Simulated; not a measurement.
A set of 12 reactions (group exchange), with CCSD(T)/CBS values in kJ/mol:

| reaction | ΔE |
| --- | --- |
| `BC(=N)F` + `CF` → `BC(=N)CF` + H–F | -13.9 |
| `C[SiH2]BO[SiH3]` + `FBS` → `C[SiH2]B(F)S` + `BO[SiH3]` | -7.0 |
| `BC(=N)F` + `BS` → `N=C(F)BS` + BH₃ | -9.0 |
| `F[SiH2]C(Cl)Br` + `CC1C[SiH2]1` → `F[SiH2]C1C[SiH2]1` + `CC(Cl)Br` | -41.8 |
| `C[NH][GeH2][OH]` + `OCC[SiH2]O` → `O[SiH2][CH2][GeH2][OH]` + `CNCO` | 6.9 |
| `CO[CH2][AlH2]` + `[SiH3]SS` → `[AlH2][S][SiH3]` + `COCS` | -154.4 |
| `C[O][Al]([F])[Cl]` + `OC(O)O` → `CC(O)(O)O` + `[OH][Al]([F])[Cl]` | -78.8 |
| `N=C=C([SiH3])[SeH]` + `OP[SiH3]` → `OP[SiH2][SeH]` + `N=C=C[SiH3]` | -106.8 |
| `NC(F)[SiH2]Cl` + `[GaH3]` → `F[CH]([GaH2])[SiH2]Cl` + NH₃ | -29.5 |
| `N[SiH2]OBF` + `FCCCl` → `N[SiH2]CCl` + `FBOCF` | 144.0 |
| `[NH2][Ga]([F])[F]` + GeH₄ → `[NH2][Ga]([F])[GeH3]` + H–F | 22.9 |
| `[GaH2][Br]` + `C=C(F)NC` → `C[NH][GaH2]` + `C=C(F)Br` | 121.5 |

Gas-phase electronic energies from the program, PBE0-D4/def2-TZVP geometries. CCSD(T)/CBS is the MP2 limit (def2-TZVPP, def2-QZVPP) plus CCSD(T) − MP2 in def2-TZVPP, frozen cores. This one scheme is used for every species. DFT in def2-TZVPP. B3LYP here is the variant with VWN-RPA as its local correlation; programs differ in this. For Br, Ga, Ge, Se outer-core shells are correlated without core-valence functions, which leaves a few kJ/mol of doubt a bond. Scalar relativity is left out up to krypton. One conformer a species, not always the lowest.

Problem. Give the mean, mean absolute and largest difference (level minus CCSD(T)/CBS, kJ/mol) for: PBE-D4, r2SCAN-D4, B3LYP-D4, B2PLYP, r2SCAN, B3LYP, MP2/def2-TZVPP, CCSD/def2-TZVPP, CCSD(T)/def2-TZVPP, HF/def2-QZVPP, MP2/def2-QZVPP, SCS-MP2/def2-QZVPP, HF/CBS(def2), MP2/CBS(def2). (An estimate is asked.)

Solution. The calculation gave: 
```tsv
level	mean	mean absolute	largest
PBE-D4	2.5	7.1	-17.8
r2SCAN-D4	3.4	6.0	18.8
B3LYP-D4	5.5	6.5	15.8
B2PLYP	5.8	5.9	14.7
r2SCAN	3.8	6.2	20.1
B3LYP	8.2	8.8	22.7
MP2/def2-TZVPP	0.5	3.6	10.6
CCSD/def2-TZVPP	3.3	3.8	12.4
CCSD(T)/def2-TZVPP	2.0	3.4	10.0
HF/def2-QZVPP	13.8	15.3	42.7
MP2/def2-QZVPP	-0.5	2.9	5.8
SCS-MP2/def2-QZVPP	2.9	3.6	14.9
HF/CBS(def2)	13.9	15.4	42.5
MP2/CBS(def2)	-1.6	2.7	-5.7
```

The largest T1 diagnostic in the set is 0.016, for `N=C(F)BS` (customary mark 0.02).

CCSD(T)/CBS is a level of theory with its own doubt, and the functionals carry their triple-zeta basis error, so these figures describe this set and don't rank the functionals.

Wall-clock times of runs on species here (2 to 14 atoms): PBE-D4/def2-TZVPP single point (46 runs), 0.2 to 4.3 s each on 2 to 4 threads, plus one NVIDIA H100 GPU for one of the runs; r2SCAN-D4/def2-TZVPP single point (46 runs), 0.5 to 8.5 s each on 2 to 4 threads, plus one NVIDIA H100 GPU for one of the runs; MP2/def2-QZVPP single point (33 runs), 4.2 to 39 s each on 2 to 4 threads, plus one NVIDIA H100 GPU for one of the runs; PBE0-D4/def2-TZVP vibrational analysis (33 runs), 1.2 s to 3.8 min each on 2 to 4 threads. They ran on various AMD EPYC, Arm Neoverse and Intel Xeon processors (where recorded). Some hosts and some GPUs were shared with other jobs. The program was a development build.
